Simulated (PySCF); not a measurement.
Intended: diphosphane (H₄P₂), singlet, geometry from GFN2-xTB, HF/6-311G** run with PySCF.

Input for PySCF:
```python
from pyscf import gto, scf

mol = gto.M(
    atom='''
P    -0.96539623   -0.47513455   -0.03279552
P     0.96539623    0.47513455    0.03279552
H    -1.49020664    0.30760915
H    -1.46238425    0.38946218   -1.00869367
H     1.46238425   -0.38946218    1.00869367
H     1.49020664   -0.30760915   -0.99617880
''',
    basis='6-311g**',
    charge=0,
    spin=0,
    verbose=4,
)

mf = scf.RHF(mol)
mf.kernel()
mf.analyze()
```

What the program printed (banner, timings and long lists left out):

```
Traceback (most recent call last):
  File "input.py", line 3, in <module>
  File "site-packages/pyscf/gto/mole.py", line 119, in M
  File "site-packages/pyscf/gto/mole.py", line 2558, in build
  File "site-packages/pyscf/gto/mole.py", line 394, in format_atom
  File "site-packages/pyscf/gto/mole.py", line 394, in <listcomp>
  File "site-packages/pyscf/gto/mole.py", line 372, in str2atm
ValueError: Coordinates error in H    -1.49020664    0.30760915
```

Problem. What went wrong, and how is it mended?

Solution. The z coordinate of atom 3 was lost. The program stops before any SCF cycle: `ValueError: Coordinates error in H    -1.49020664    0.30760915`. Mend: give three coordinates.
```diff
     atom='''
-P    -0.96539623   -0.47513455   -0.03279552
-P     0.96539623    0.47513455    0.03279552
-H    -1.49020664    0.30760915
-H    -1.46238425    0.38946218   -1.00869367
-H     1.46238425   -0.38946218    1.00869367
-H     1.49020664   -0.30760915   -0.99617880
+P    -0.965396   -0.475135   -0.032796
+P     0.965396    0.475135    0.032796
+H    -1.490207    0.307609    0.996179
+H    -1.462384    0.389462   -1.008694
+H     1.462384   -0.389462    1.008694
+H     1.490207   -0.307609   -0.996179
 ''',
```
The mended run converges to -683.79781 Eh.
